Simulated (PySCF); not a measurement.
Choosing a molecule for a target property.

Species are written as SMILES; each is one conformer at its optimised geometry, gas phase, non-relativistic unless stated; the electronic structure was computed with PySCF and density fitting.

Dipoles, sizes and rotational constants follow the conformer. The torsions of the flexible species, by atom-mapped SMILES:
- `[H]/[N:6]=[CH:5]\[SiH2:4]/[CH:3]=[N:2]/[CH3:1]`: N2–C3–Si4–C5 -100°, C3–Si4–C5–N6 -120°
- `[H]/[N:4]=[CH:3]/[C:2](=[CH2:1])[O:5][SiH2:6][OH:7]`: C1–C2–C3–N4 -177°, C1–C2–O5–Si6 -150°, C2–O5–Si6–O7 -62°, H–O7–Si6–O5 36°
- `[F:1][CH2:2][O:3][C@@H:4]1[CH2:5][CH2:6][C@H:7]1[F:8]`: F1–C2–O3–C4 72°, C2–O3–C4–C5 -178°
- `[CH3:1][NH:2][CH2:3][SiH2:4][C:5]#[N:6]`: C1–N2–C3–Si4 -175°, N2–C3–Si4–C5 -179°
- `[CH3:1][C:2](=[O:3])[SiH2:4][NH:5][CH:6]=[O:7]`: C1–C2–Si4–N5 -179°, C2–Si4–N5–C6 179°, Si4–N5–C6–O7 0°

(1) Wanted: lowest triplet excitation (Tamm–Dancoff) between 3.3 eV and 7 eV (TDA CAM-B3LYP/def2-SVPD) and static isotropic polarisability above 77 au (CAM-B3LYP/def2-SVPD), at GFN2-xTB geometries. Which candidate meets both?
A. `[H]/N=C\[SiH2]/C=N/C`
B. `[H]/N=C/C(=C)O[SiH2]O`
C. `CNC[SiH2]C#N`
D. `FCO[C@@H]1CC[C@H]1F`

(2) Wanted: electronic spatial extent ⟨r²⟩ about the centre of nuclear charge above 1100 bohr² (CAM-B3LYP/def2-SVPD) and HOMO energy above -8.5 eV (CAM-B3LYP/def2-SVPD), at GFN2-xTB geometries. Which candidate meets both?
A. `FCO[C@@H]1CC[C@H]1F`
B. `CNC[SiH2]C#N`
C. `[H]/N=C/C(=C)O[SiH2]O`
D. `[H]/N=C\[SiH2]/C=N/C`

(3) Wanted: HOMO–LUMO gap below 8 eV (CAM-B3LYP/def2-SVPD) and lowest singlet excitation below 7 eV (TDDFT CAM-B3LYP/def2-SVPD), at GFN2-xTB geometries. Which candidate meets both?
A. `CNC[SiH2]C#N`
B. `CC(=O)[SiH2]NC=O`
C. `N(=C\[SiH2]/C=N\[H])/C`
D. `FCO[C@@H]1CC[C@H]1F`
E. `[H]/N=C/C(=C)O[SiH2]O`

Results:

(1) A. Computed values:
```
              species  lowest triplet excitation (Tamm–Dancoff)  static isotropic polarisability
[H]/N=C/C(=C)O[SiH2]O                                   3.14 eV                          78.3 au
 [H]/N=C\[SiH2]/C=N/C                                   3.36 eV                          81.4 au
         CNC[SiH2]C#N                                   5.63 eV                          75.1 au
  FCO[C@@H]1CC[C@H]1F                                   7.78 eV                          63.3 au
```

(2) B. Computed values:
| species | electronic spatial extent ⟨r²⟩ about the centre of nuclear charge | HOMO energy |
| --- | --- | --- |
| [H]/N=C/C(=C)O[SiH2]O | 957 bohr² | -8.60 eV |
| FCO[C@@H]1CC[C@H]1F | 1068 bohr² | -9.67 eV |
| [H]/N=C\[SiH2]/C=N/C | 1084 bohr² | -8.30 eV |
| CNC[SiH2]C#N | 1114 bohr² | -8.42 eV |

(3) E. Computed values:
```csv
species,HOMO–LUMO gap,lowest singlet excitation
[H]/N=C/C(=C)O[SiH2]O,7.95 eV,5.06 eV
N(=C\[SiH2]/C=N\[H])/C,8.17 eV,4.15 eV
CC(=O)[SiH2]NC=O,8.41 eV,3.64 eV
CNC[SiH2]C#N,8.98 eV,5.87 eV
FCO[C@@H]1CC[C@H]1F,11.06 eV,8.04 eV
```

Time and hardware: 5 timed runs behind this (TDDFT CAM-B3LYP/def2-SVPD; inputs of 14 to 16 atoms) needed 55 s to 2.6 min of wall time each (median 69 s), on one thread of Arm Neoverse N1 or Intel Xeon at 2.5 GHz. The hosts were shared with other jobs.
